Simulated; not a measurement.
Values are calculated unless marked as measured or tabulated.
All-electron atom: Mn3+ in [Ar] 3d4. Code: a radial shooting solver on a logarithmic mesh with Libxc functionals. Model: scalar-relativistic Kohn-Sham, LDA (Slater exchange, Perdew-Wang correlation), spin-polarised, spherical densities, finite nucleus; open shells are filled with parallel spins first; Fermi nuclear charge, rms radius 3.7057 fm.

Unscreened Slater integrals over Kohn-Sham orbitals (cm^-1). They are taken over the spin-up orbitals.

integral    value
F0(3d,3d)  195630
F2(3d,3d)   91765
F4(3d,3d)   57332
F0(3d,3p)  207860
F2(3d,3p)   99128
G1(3d,3p)  122820
G3(3d,3p)   74714
F0(3d,3s)  212450
G2(3d,3s)   93695
F0(3d,2p)  270520
F2(3d,2p)   51460
G1(3d,2p)   37819
G3(3d,2p)   21463
F0(3p,3p)  223270
F2(3p,3p)  111820
F0(3p,3s)  228410
G1(3p,3s)  151440
F0(3p,2p)  303560
F2(3p,2p)   60439
G0(3p,2p)   23709
G2(3p,2p)   24777
F0(3s,3s)  234050
F0(3s,2p)  311600
G1(3s,2p)   25794
F0(2p,2p)  809820
F2(2p,2p)  380610

Derived for the open shells (J is the average intra-shell exchange parameter used in DFT+U). 3d: Racah B = F2/49 - 5 F4/441 = 1223 cm^-1, C = 35 F4/441 = 4550 cm^-1, C/B = 3.72, F4/F2 = 0.625, J = (F2 + F4)/14 = 10650 cm^-1.

The calculation behind this needed 0.18 s of wall time on one thread (processor not recorded).
